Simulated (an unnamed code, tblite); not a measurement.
Cost and result up the ladder for C₁₈H₂₈N⁺, a doped nanocrystal cut from the lattice of diamond (N on an inner site) (47 atoms). Charge 1, multiplicity 1. Geometry: PBE-D4/def2-SVP.

Cartesian coordinates in Å:
```
C 1.1732 1.0103 0.1524
C 1.3421 -2.6186 0.5963
C 0.1605 2.5619 -1.5522
C 0.3134 -1.0604 -1.0920
C -0.3916 2.8387 0.8924
C -0.2305 -0.7905 1.3191
C -1.2507 0.8409 -0.3759
C -1.1162 -2.7826 0.0602
C 1.4120 1.7534 -1.1701
C 0.8627 2.0278 1.2599
C -0.1542 3.5805 -0.4383
C 1.5720 -1.8576 -0.7202
C 1.0274 -1.5879 1.6936
N 0.0014 0.0001 0.0010
C 0.1484 -3.5812 0.4344
C -1.0167 1.5830 -1.6996
C -0.8718 -2.0229 -1.2548
C -1.5648 1.8572 0.7315
C -1.4168 -1.7527 1.1626
H 2.0602 0.4145 0.4203
H 2.2554 -3.1862 0.8658
H 0.3331 3.0878 -2.5126
H 0.4803 -0.5000 -2.0257
H -0.6182 3.5647 1.6988
H -0.4490 -0.0386 2.0941
H -2.0814 0.1251 -0.4824
H -1.9796 -3.4677 -0.0577
H 2.2776 2.4274 -1.0072
H 1.7188 1.0658 -1.9833
H 1.7475 2.6916 1.3424
H 0.7598 1.5436 2.2515
H 0.6846 4.2993 -0.3302
H -1.0511 4.1762 -0.7084
H 2.4710 -1.2117 -0.6668
H 1.7614 -2.5644 -1.5538
H 1.8942 -0.9266 1.8926
H 0.8109 -2.0941 2.6564
H 0.3697 -4.3348 -0.3498
H -0.0197 -4.1425 1.3770
H -0.8640 0.8838 -2.5457
H -1.9534 2.1303 -1.9303
H -0.6033 -2.7273 -2.0684
H -1.7853 -1.5005 -1.6023
H -1.8170 1.3613 1.6899
H -2.4847 2.3942 0.4221
H -1.5518 -2.2571 2.1412
H -2.3660 -1.2136 0.9720
```

The unnamed code on 2 threads of AMD EPYC 7R13 on a shared host and a share (18 GiB) of an NVIDIA H100 80GB HBM3; xTB runs through tblite. Times are rough, summed over both states, and most runs start from the orbitals of an earlier one. PBE0-D4/def2-TZVP serves as the yardstick here, not as an exact answer. The other state is a triplet.

The xTB rows come from tblite. Single mean-field runs in def2-TZVP are fitted with def2-universal-jkfit. HOMO above LUMO, or a gap near zero within one spin, warns that the state may not be the lowest or that an electron is smeared out.

xTB has no spin-polarisation term.

```tsv
level	functions	vertical triplet (eV)	difference from PBE0-D4/def2-TZVP (eV)	remarks
GFN2-xTB	104	7.73	0.04	–
PBE-D4/def2-TZVP	757	6.62	-1.07	gap within one spin near zero (triplet)
GFN1-xTB	132	8.67	0.98	–
PBE0-D4/def2-TZVP (with forces)	757	7.69	0.00	–
```

(1) Estimate how long each takes.

Results:

(1) PBE-D4/def2-TZVP 21 s; PBE0-D4/def2-TZVP (with forces) 29 s. On shared hardware such times vary by a factor of up to 3.

Wall-clock times with 47 atoms in the input: PBE-D4/def2-TZVP single point in the unnamed code (2 runs), 7.5 to 14 s each on one NVIDIA H100 GPU, with 2 threads; PBE0-D4/def2-TZVP single point in the unnamed code (2 runs), 8.5 to 20 s each on one NVIDIA H100 GPU, with 2 threads. They ran on 2 threads of AMD EPYC 7R13, plus one NVIDIA H100 GPU. The times give a sense of scale, and aren't a controlled comparison. The machines and some GPUs were shared, and the unnamed code was a development build.
